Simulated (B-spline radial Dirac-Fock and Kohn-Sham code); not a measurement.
**Core and valence levels of Po⁵⁵⁺**

System: the Po⁵⁵⁺ ion in the configuration 1s2 2s2 2p6 3s2 3p6 3d10 4s1; nuclear rms radius 5.5628 fm (A = 209).

Input file task.json (cfg lists n, l and occupation; rrms is the nuclear radius in fm):

```json
{"items": [{
  "Z": 84,
  "q": 55,
  "cfg": [[1, 0, 2], [2, 0, 2], [2, 1, 6], [3, 0, 2], [3, 1, 6], [3, 2, 10], [4, 0, 1]],
  "A": 209,
  "rrms": 5.5628,
  "do": ["binding"]
}]}
```

Command: `python xray_run.py task.json out`

Model: ΔSCF Dirac-Fock with Breit, self-energy and vacuum polarisation, finite nucleus, configuration average. Program: a radial atomic solver. No correlation. Energies are counted from the vacuum level. Not every subshell is listed.

All terms are in eV, carry their sign (relaxation lowers the binding energy) and add up to the binding energy; ⟨r⟩ is the mean radius of the orbital in the initial state.

| subshell | −ε (Koopmans) | relaxation | Breit | self-energy | vacuum polarisation | binding energy | ⟨r⟩ (bohr) |
| --- | --- | --- | --- | --- | --- | --- | --- |
| 1s | 96944.6 | -56.76 | -349.68 | -238.86 | 52.59 | 96351.9 | 0.016 |
| 2s | 20206.2 | -21.36 | -42.52 | -37.12 | 7.75 | 20113.0 | 0.064 |
| 2p1/2 | 19529.3 | -24.50 | -69.62 | -1.90 | 0.63 | 19433.9 | 0.053 |
| 2p3/2 | 17056.4 | -20.59 | -39.99 | -3.30 | -0.24 | 16992.3 | 0.062 |
| 3p1/2 | 6879.1 | -3.95 | -15.20 | -0.74 | 0.17 | 6859.4 | 0.155 |
| 3p3/2 | 6290.3 | -3.09 | -8.49 | -0.96 | -0.07 | 6277.7 | 0.170 |
| 3d3/2 | 5828.8 | -4.55 | -7.32 | 0.51 | -0.07 | 5817.3 | 0.147 |
| 3d5/2 | 5703.8 | -4.13 | -5.08 | 0.18 | -0.07 | 5694.7 | 0.152 |
| 4s | 3529.9 | -0.24 | -3.24 | -3.10 | 0.64 | 3523.9 | 0.325 |

For the deepest level, K (1s), the Breit terms make up -0.363 % of the binding energy, QED -0.193 % and orbital relaxation -0.059 %.

Spin-orbit splittings: 2p 2441.7 eV, 3p 581.7 eV, 3d 122.6 eV.

Going to the tabulated ground configuration of the next ion removes an electron from N1 (4s), computed at 3523.9 eV. NIST lists 3524.2 ± 2.5 eV as the ionisation energy of this species (semi-empirical), +0.28 eV from the computed value, within the stated uncertainty.
